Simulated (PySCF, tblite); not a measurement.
Isomers of C4H10N2SSi, one GFN2-xTB conformer each. Single-point energies are computed at PBE0/pcSseg-1 (PySCF, gas phase, no added dispersion term), electronic only.

| SMILES | GFN2-xTB relative energy (kJ/mol) |
| --- | --- |
| [H]/N=C(\C=N\[H])CCS[SiH3] | 135.7 |
| [H]/N=C(/CCS[SiH3])N=C | 92.8 |
| CN(CCC#N)[SiH2]S | 0.0 |

Conformers: `[H]/[N:1]=[CH:2]/[C:3](=[N:4]\[H])[CH2:5][CH2:6][S:7][SiH3:8]` with N1–C2–C3–N4 174°, C2–C3–C5–C6 -178°, C3–C5–C6–S7 73°, C5–C6–S7–Si8 -90°; `[H]/[N:4]=[C:3](\[N:2]=[CH2:1])[CH2:5][CH2:6][S:7][SiH3:8]` with C1–N2–C3–N4 87°, N2–C3–C5–C6 -176°, C3–C5–C6–S7 76°, C5–C6–S7–Si8 -88°; `[CH3:1][N:2]([CH2:3][CH2:4][C:5]#[N:6])[SiH2:7][SH:8]` with C1–N2–C3–C4 79°, N2–C3–C4–C5 -177°, C1–N2–Si7–S8 177°, N2–Si7–S8–H -173°.

Question: What does PBE0/pcSseg-1 give for the same structures?

Answer: 
```json
{"SMILES": "CN(CCC#N)[SiH2]S", "PBE0/pcSseg-1 E (Eh)": "-955.00667", "PBE0/pcSseg-1 (kJ/mol)": "0.0", "GFN2-xTB (kJ/mol)": "0.0", "point group": "C1"}
{"SMILES": "[H]/N=C(\\C=N\\[H])CCS[SiH3]", "PBE0/pcSseg-1 E (Eh)": "-954.97108", "PBE0/pcSseg-1 (kJ/mol)": "93.4", "GFN2-xTB (kJ/mol)": "135.7", "point group": "C1"}
{"SMILES": "[H]/N=C(/CCS[SiH3])N=C", "PBE0/pcSseg-1 E (Eh)": "-954.96560", "PBE0/pcSseg-1 (kJ/mol)": "107.8", "GFN2-xTB (kJ/mol)": "92.8", "point group": "C1"}
```

Both levels put the same isomer lowest; measured from each level's own lowest isomer, the values differ by up to 42.3 kJ/mol ([H]/N=C(\C=N\[H])CCS[SiH3]: 135.7 against 93.4). As drawn, the lowest has a C≡N group and an S–H bond, which the highest lacks; the highest has a C=N bond and an N–H bond, which the lowest lacks.

Question: Which frontier levels, dipoles and rotational constants go with these structures?

Answer: 
```csv
SMILES,"HOMO (eV, PBE0/pcSseg-1)",LUMO (eV),dipole (D),"A, B, C (MHz)"
CN(CCC#N)[SiH2]S,-7.06,0.08,5.28,"1863, 849.2, 622.5"
[H]/N=C(\C=N\[H])CCS[SiH3],-6.46,-2.04,4.80,"2633, 838.6, 699.0"
[H]/N=C(/CCS[SiH3])N=C,-6.38,-1.31,5.84,"2717, 836.4, 690.3"
```

Question: What happens when harmonic zero-point energies from GFN2-xTB frequencies are added?

Answer: 
```tsv
SMILES	ZPE (kJ/mol)	electronic (kJ/mol)	with ZPE (kJ/mol)
CN(CCC#N)[SiH2]S	349.5	0.0	0.0
[H]/N=C(\C=N\[H])CCS[SiH3]	349.4	93.4	93.3
[H]/N=C(/CCS[SiH3])N=C	348.0	107.8	106.3
```

The zero-point energies span 1.5 kJ/mol. The order is unchanged.

Wall time of the runs with 18 atoms in the input: PBE0/pcSseg-1 NMR shielding in PySCF (3 runs), 34 to 84 s each. They ran on one thread of Intel Xeon Platinum 8488C or Intel Xeon at 2.5 GHz. Each time covers all that its run computed. The hosts were shared with other jobs, which can slow a run.
